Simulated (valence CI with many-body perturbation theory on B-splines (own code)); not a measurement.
Cf⁸⁵⁺: E2, M1 decay

Level of theory: relativistic CI+MBPT: three valence electrons over a frozen Dirac-Fock core [Ne], radial functions for each j: 11 s, 11 p, 10 d, 8 f, 5 g, 2 h, with the one-electron correlation potential Σ1, the two-electron term Σ2, the three-electron term Σ3, Breit, model QED; selected CI, second order for the rest, scaled by the run's own slope (own B-spline code, finite nucleus).

The last digits are not significant, and no measured levels were compared; by estimate large intervals hold to a few tenths of a per cent, small ones and those within an open d or f shell to about a per cent.

Lines 1 to 13 of 13 in falling wavelength, among levels below 501.17 Ry, chosen from the decays that carry over 1 % of a level's rate. Wavelengths and rates use the calculated energies. Electric multipoles are in the length gauge, E1 and E2 with the static RPA response of the core. Weak lines are less certain than strong ones. Lines between different terms over intervals too small for the method are left out, as are lines whose strength nearly cancels. The highest levels of a list are the least certain.

Levels are named by their leading jj configuration (3d3/2^4 stands for four electrons in 3d with j = 3/2), which in mixed levels can hold well under half, so a name can repeat and another be missing. Letters in brackets count levels of one name in rising energy.

```tsv
λ vac (nm)	Upper	Lower	Type	A (s⁻¹)	Branch %
0.8808	(3s 3p3/2 3d5/2) J=9/2	(3s 3p1/2 3d5/2) J=7/2	M1	1.31e+10	89.1
0.8808	(3s 3p3/2 3d5/2) J=9/2	(3s 3p1/2 3d5/2) J=7/2	E2	4.57e+08	3.1
0.8776	(3s 3p1/2 3p3/2) J=3/2 [a]	(3s 3p1/2^2) J=1/2	M1	1.38e+10	5.4
0.8667	(3s 3p3/2 3d5/2) J=9/2	(3s 3p1/2 3d5/2) J=5/2 [a]	E2	8.73e+08	5.9
0.8610	(3s 3p1/2 3p3/2) J=5/2	(3s 3p1/2^2) J=1/2	E2	1.19e+09	3.4
0.8493	(3s^2 3p3/2) J=3/2	(3s^2 3p1/2) J=1/2	M1	1.32e+10	46.0
0.8493	(3s^2 3p3/2) J=3/2	(3s^2 3p1/2) J=1/2	E2	1.49e+09	5.2
0.6162	(3s 3p1/2 3d3/2) J=5/2	(3s^2 3p1/2) J=1/2	E2	4.36e+09	7.2
0.6084	(3p1/2^2 3d3/2) J=3/2	(3s 3p1/2^2) J=1/2	E2	6.99e+09	2.3
0.5280	(3s 3p1/2 3d5/2) J=5/2 [b]	(3s^2 3p1/2) J=1/2	E2	1.61e+10	1.4
0.5272	(3p1/2 3d3/2 3d5/2) J=9/2	(3s 3p1/2 3d3/2) J=5/2	E2	1.28e+10	1.1
0.5250	(3p1/2^2 3d5/2) J=5/2	(3s 3p1/2^2) J=1/2	E2	1.38e+10	1.1
0.2543	(3s^2 4p1/2) J=1/2	(3s^2 3p3/2) J=3/2	E2	1.24e+12	1.5
```

The run behind this took 63 s of wall time on one thread of Arm Neoverse V1. The host was shared, so the time is rough.
